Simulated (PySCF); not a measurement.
PySCF input (M06-2X/def2-TZVPD):

```python
from pyscf import gto, scf, dft

mol = gto.M(
    atom='''
    Sn    0.00824810    0.00044421   -0.25871245
    F     0.75150045    1.42315253    0.74578065
    F    -0.79732324   -1.42562035    0.69151074
    ''',
    basis='def2-tzvpd',
    ecp='def2-tzvp',
    charge=1,
    spin=1,
    verbose=4,
)

mf = dft.UKS(mol, xc='m062x').density_fit(auxbasis='def2-universal-jkfit')
mf.grids.level = 4
mf.conv_tol = 1e-9
mf.max_cycle = 100
mf.max_memory = 1500
mf.kernel()
if not mf.converged:
    mf = mf.newton()
    mf.kernel(mf.make_rdm1())
for _ in range(2):
    mo, _, stable, _ = mf.stability(return_status=True)
    if stable:
        break
    mf.kernel(mf.make_rdm1(mo, mf.mo_occ))
mf.analyze()
```

Output:

```
ECP def2-tzvp not found for  F
PySCF version 2.14.0

[INPUT] verbose = 4
[INPUT] num. atoms = 3
[INPUT] num. electrons = 39
[INPUT] charge = 1
[INPUT] spin (= nelec alpha-beta = 2S) = 1
[INPUT] symmetry False subgroup None
[INPUT] Mole.unit = angstrom
[INPUT] Symbol           X                Y                Z      unit          X                Y                Z       unit  Magmom
[INPUT]  1 Sn     0.008248100000   0.000444210000  -0.258712450000 AA    0.015586650048   0.000839435242  -0.488895675515 Bohr   0.0
[INPUT]  2 F      0.751500450000   1.423152530000   0.745780650000 AA    1.420130032987   2.689368515182   1.409321177500 Bohr   0.0
[INPUT]  3 F     -0.797323240000  -1.425620350000   0.691510740000 AA   -1.506722556351  -2.694032019107   1.306765910795 Bohr   0.0

nuclear repulsion = 123.884421668999
number of shells = 46
number of NR pGTOs = 207
number of NR cGTOs = 136
basis = def2-tzvpd
ecp = def2-tzvp

******** <class 'pyscf.df.df_jk.DFUKS'> ********
method = DFUKS
initial guess = minao
damping factor = 0
level_shift factor = 0
DIIS = <class 'pyscf.scf.diis.CDIIS'>
diis_start_cycle = 1
diis_space = 8
diis_damp = 0
SCF conv_tol = 1e-09
SCF conv_tol_grad = None
SCF max_cycles = 100
direct_scf = False
number electrons alpha = 20  beta = 19
XC library pyscf.dft.libxc version 7.1.2
    S. Lehtola, C. Steigemann, M. J. T. Oliveira, and M. A. L. Marques,  SoftwareX 7, 1–5 (2018)
XC functionals = m062x
    Y. Zhao and D. G. Truhlar,  Theor. Chem. Acc. 120, 215 (2008)
    Y. Zhao and D. G. Truhlar,  Theor. Chem. Acc. 120, 215 (2008)
radial grids:
    Treutler-Ahlrichs [JCP 102, 346 (1995); DOI:10.1063/1.469408] (M4) radial grids

becke partition: Becke, JCP 88, 2547 (1988); DOI:10.1063/1.454033
pruning grids: <function nwchem_prune>
grids dens level: 4
symmetrized grids: False
atomic radii adjust function: <function treutler_atomic_radii_adjust>
small_rho_cutoff = 0
Set gradient conv threshold to 3.16228e-05
tot grids = 89800
******** <class 'pyscf.df.df.DF'> ********
auxbasis = def2-universal-jkfit
init E= -376.923049278119
  alpha nocc = 20  HOMO = -0.815924465644979  LUMO = -0.561196635821407
  beta  nocc = 19  HOMO = -0.905339151939637  LUMO = -0.815924465644986

WARN: HOMO -0.815924465644979 >= LUMO -0.815924465644986

[...]
  beta  nocc = 19  HOMO = -0.74294259819115  LUMO = -0.455875534009881
  HOMO = -0.655203625474  LUMO = -0.45587553401  gap/eV = 5.42399
Extra cycle  E= -413.637451405335  delta_E= -1.34e-11  |g|= 1.62e-06  |ddm|= 6.01e-06
converged SCF energy = -413.637451405335  <S^2> = 0.76185387  2S+1 = 2.011819
uhf_internal: lowest eigs of H = [0.23608146 0.23719328 0.27166509]
<class 'pyscf.df.df_jk.DFUKS'> wavefunction is stable in the internal stability analysis
**** SCF Summaries ****
Total Energy =                        -413.637451405335298
Nuclear Repulsion Energy =             123.884421668999423
One-electron Energy =                 -891.286366646971487
Two-electron Energy =                  353.764493572636752
Two-electron Coulomb Energy =          392.413190483269773
DFT Exchange-Correlation Energy =      -38.648696910633049
HOMO-LUMO gap [eV] =                     5.423993641459776
**** MO energy ****
                             alpha | beta                alpha | beta
MO #1   energy= -25.4907578314187  | -25.4844186441966  occ= 1 | 1
MO #2   energy= -25.4907462265576  | -25.4844054067517  occ= 1 | 1
MO #3   energy= -5.68161420260434  | -5.67717035815088  occ= 1 | 1
MO #4   energy= -4.00129600240411  | -3.99805578658108  occ= 1 | 1
MO #5   energy= -3.99375545641206  | -3.98937767365924  occ= 1 | 1
MO #6   energy= -3.98845875905789  | -3.98658351077635  occ= 1 | 1
MO #7   energy= -1.58736783633557  | -1.57111148981269  occ= 1 | 1
MO #8   energy= -1.5848531659548   | -1.56876571750058  occ= 1 | 1
MO #9   energy= -1.50839002249122  | -1.5031729488588   occ= 1 | 1
MO #10  energy= -1.50566224941472  | -1.50047741884143  occ= 1 | 1
MO #11  energy= -1.50433622160239  | -1.49999803529355  occ= 1 | 1
MO #12  energy= -1.47854453849601  | -1.46871493367782  occ= 1 | 1
MO #13  energy= -1.46682195617315  | -1.45584891682496  occ= 1 | 1
MO #14  energy= -0.878016641487285 | -0.835770669303923 occ= 1 | 1
MO #15  energy= -0.807503825115152 | -0.758092481483909 occ= 1 | 1
MO #16  energy= -0.768034547087336 | -0.751654698509554 occ= 1 | 1
MO #17  energy= -0.766578328804989 | -0.745035120936344 occ= 1 | 1
MO #18  energy= -0.753828887548125 | -0.744816004211785 occ= 1 | 1
MO #19  energy= -0.752062494730144 | -0.74294259819115  occ= 1 | 1
MO #20  energy= -0.655203625473991 | -0.455875534009881 occ= 1 | 0
MO #21  energy= -0.326665646910605 | -0.325919765146782 occ= 0 | 0
MO #22  energy= -0.246532804974095 | -0.247357710306165 occ= 0 | 0
MO #23  energy= -0.205430638024353 | -0.206298214187171 occ= 0 | 0
MO #24  energy= -0.137150239993364 | -0.137091354039622 occ= 0 | 0
MO #25  energy= -0.0911163825571038 | -0.105740560861922 occ= 0 | 0
MO #26  energy= -0.0856506520834932 | -0.096814353052416 occ= 0 | 0
MO #27  energy= -0.0777517183092837 | -0.0865257031559393 occ= 0 | 0
MO #28  energy= -0.0726253663788669 | -0.0697040312786078 occ= 0 | 0
MO #29  energy= -0.0655373966697974 | -0.0695448283297588 occ= 0 | 0
MO #30  energy= -0.0618732467247441 | -0.064799458616327 occ= 0 | 0
MO #31  energy= -0.0612347218601386 | -0.0523455907950239 occ= 0 | 0
MO #32  energy= -0.0496228399282997 | -0.0331025046628994 occ= 0 | 0
MO #33  energy= 0.0130331665726176 | 0.0124243159115097 occ= 0 | 0
MO #34  energy= 0.0285011565987158 | 0.0273078086946199 occ= 0 | 0
MO #35  energy= 0.0325891643292408 | 0.0290918708443175 occ= 0 | 0
MO #36  energy= 0.0328917094456546 | 0.0330564881003009 occ= 0 | 0
MO #37  energy= 0.0391544292249913 | 0.0398189942394606 occ= 0 | 0
MO #38  energy= 0.073515747600479  | 0.0657938767616069 occ= 0 | 0
MO #39  energy= 0.0757154444203857 | 0.0658930713383223 occ= 0 | 0
MO #40  energy= 0.0832506333565719 | 0.0797250635793711 occ= 0 | 0
MO #41  energy= 0.0947826612485491 | 0.0858139818523133 occ= 0 | 0
MO #42  energy= 0.115709614530588  | 0.101128620253846  occ= 0 | 0
MO #43  energy= 0.136455176739324  | 0.126075340633627  occ= 0 | 0
MO #44  energy= 0.166554598844915  | 0.152925235575324  occ= 0 | 0
MO #45  energy= 0.203811987406722  | 0.191581698349321  occ= 0 | 0
MO #46  energy= 0.22938546944727   | 0.217272021300001  occ= 0 | 0
MO #47  energy= 0.279638011494395  | 0.267125117541081  occ= 0 | 0
MO #48  energy= 0.307238465186753  | 0.292433509703433  occ= 0 | 0
MO #49  energy= 0.350980627396718  | 0.350424187166794  occ= 0 | 0
MO #50  energy= 0.370873107948319  | 0.350813779737526  occ= 0 | 0
MO #51  energy= 0.417070908523604  | 0.401664584550227  occ= 0 | 0
MO #52  energy= 0.42868133136777   | 0.422386780088893  occ= 0 | 0
MO #53  energy= 0.449217572381305  | 0.434986755841028  occ= 0 | 0
MO #54  energy= 0.460059206383903  | 0.440752898930573  occ= 0 | 0
MO #55  energy= 0.488840030032668  | 0.474418578610548  occ= 0 | 0
MO #56  energy= 0.493043484506683  | 0.489518396707759  occ= 0 | 0
MO #57  energy= 0.500721201713337  | 0.492803913518522  occ= 0 | 0
MO #58  energy= 0.566952969986329  | 0.565194350768612  occ= 0 | 0
MO #59  energy= 0.572909997739041  | 0.569693888141768  occ= 0 | 0
MO #60  energy= 0.573029525326274  | 0.571176137719892  occ= 0 | 0
MO #61  energy= 0.575316006534929  | 0.575024654396065  occ= 0 | 0
MO #62  energy= 0.611964684146945  | 0.594344895181309  occ= 0 | 0
MO #63  energy= 0.612296085504599  | 0.606653083307785  occ= 0 | 0
MO #64  energy= 0.625833674720062  | 0.621996931601814  occ= 0 | 0
MO #65  energy= 0.772681807368704  | 0.757088303962371  occ= 0 | 0
MO #66  energy= 0.798743628650784  | 0.770821155194258  occ= 0 | 0
MO #67  energy= 0.829123842462388  | 0.802081348136849  occ= 0 | 0
MO #68  energy= 0.841645500604174  | 0.829742310536796  occ= 0 | 0
MO #69  energy= 0.846665739815695  | 0.829940199523721  occ= 0 | 0
MO #70  energy= 0.862598369189281  | 0.847553841809387  occ= 0 | 0
MO #71  energy= 0.911095371085221  | 0.903055152600778  occ= 0 | 0
MO #72  energy= 0.948070751588121  | 0.949177062882986  occ= 0 | 0
MO #73  energy= 0.967530401048639  | 0.956824981264806  occ= 0 | 0
MO #74  energy= 0.97414438809974   | 0.960456677491519  occ= 0 | 0
MO #75  energy= 0.975965622762863  | 0.970357381411366  occ= 0 | 0
MO #76  energy= 1.0131120413398    | 1.00924167544046   occ= 0 | 0
MO #77  energy= 1.04533838234971   | 1.04225650190184   occ= 0 | 0
MO #78  energy= 1.19638680987859   | 1.19702731848545   occ= 0 | 0
MO #79  energy= 1.33534752249434   | 1.33132239174455   occ= 0 | 0
MO #80  energy= 1.9996927604137    | 1.99500370976089   occ= 0 | 0
MO #81  energy= 2.00505010518039   | 1.99794591578582   occ= 0 | 0
MO #82  energy= 2.034475549996     | 2.0300881808903    occ= 0 | 0
MO #83  energy= 2.03571655994818   | 2.0395795940096    occ= 0 | 0
MO #84  energy= 2.04788652389247   | 2.05222169994958   occ= 0 | 0
MO #85  energy= 2.06637598850826   | 2.06726780998413   occ= 0 | 0
MO #86  energy= 2.09714016796032   | 2.10181166064683   occ= 0 | 0
MO #87  energy= 2.109133343567     | 2.11539992019176   occ= 0 | 0
MO #88  energy= 2.12197112960049   | 2.12228131770289   occ= 0 | 0
MO #89  energy= 2.12385043007677   | 2.1252270703471    occ= 0 | 0
MO #90  energy= 2.13891823775097   | 2.144918424506     occ= 0 | 0
MO #91  energy= 2.14403052624622   | 2.14661973996576   occ= 0 | 0
MO #92  energy= 2.14795821820027   | 2.15407344830973   occ= 0 | 0
MO #93  energy= 2.17726545530443   | 2.17886002313533   occ= 0 | 0
MO #94  energy= 2.37020508717275   | 2.36275304278754   occ= 0 | 0
MO #95  energy= 2.43658645670711   | 2.44206986939557   occ= 0 | 0
MO #96  energy= 2.56660038895387   | 2.57296864598377   occ= 0 | 0
MO #97  energy= 3.17904887098226   | 3.18975806375059   occ= 0 | 0
MO #98  energy= 3.20982073805732   | 3.21760720786845   occ= 0 | 0
MO #99  energy= 3.2144390814409    | 3.2213729026374    occ= 0 | 0
MO #100 energy= 3.25412609281496   | 3.26240544957816   occ= 0 | 0
MO #101 energy= 3.34983572462048   | 3.35512547321952   occ= 0 | 0
MO #102 energy= 3.51782440725879   | 3.54519254189268   occ= 0 | 0
MO #103 energy= 3.63923880134998   | 3.65913668640331   occ= 0 | 0
MO #104 energy= 3.89091790011386   | 3.90567342404987   occ= 0 | 0
```
